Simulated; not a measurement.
Cs V, configuration [Kr] 4d9 5s2 5p4 (not the ground configuration).

Calculated with a radial shooting solver on a logarithmic mesh with Libxc functionals: scalar-relativistic Kohn-Sham, BLYP, spin-polarised, spherical densities, finite nucleus; open shells are filled with parallel spins first (spin-orbit coupling, left out, can overturn this in heavy ions); Fermi nuclear charge, rms radius 4.8041 fm.

Energy parts (Ry):
part                       energy
total                 -15561.8713
kinetic                16396.6166
electron-nucleus      -37462.8004
Hartree                 5885.9189
exchange-correlation    -381.6064

Orbitals (lengths in bohr, moments of r in powers of bohr; r(90%) holds 90 % of the orbital's charge):
orbital,occ.,eigenvalue (Ry),r(90%)
1s up,1,-2635.483,0.0470
1s down,1,-2635.474,0.0470
2s up,1,-416.8996,0.173
2s down,1,-416.8648,0.173
2p up,3,-374.4502,0.160
2p down,3,-374.4187,0.160
3s up,1,-89.83942,0.439
3s down,1,-89.81689,0.439
3p up,3,-76.18079,0.445
3p down,3,-76.15518,0.445
3d up,5,-56.13199,0.428
3d down,5,-56.09757,0.428
4s up,1,-20.06453,0.992
4s down,1,-19.95830,0.993
4p up,3,-15.66253,1.07
4p down,3,-15.55702,1.07
4d up,5,-9.23447,1.23
4d down,4,-9.12828,1.23
5s up,1,-5.11367,2.28
5s down,1,-4.97054,2.29
5p up,3,-3.95581,2.58
5p down,1,-3.81616,2.61
4f up,0,-2.68085,2.05
4f down,0,-2.56476,2.06
6s up,0,-2.04113,4.60
6s down,0,-2.00539,4.66

The highest occupied level is 5p down at -51.921 eV. The electron density at the nucleus is 3.067e+05 e/bohr^3 (large components only). The density falls to 0.001 e/bohr^3 at r = 3.43 bohr. Spin moment in Bohr magnetons: 3. Summed over all electrons, <r^2> = 33.92 bohr^2, which gives a Langevin (diamagnetic) susceptibility term of -26.9 x 10^-6 cm^3/mol.

Timing: the calculation behind this needed 0.24 s on one thread (processor not recorded).
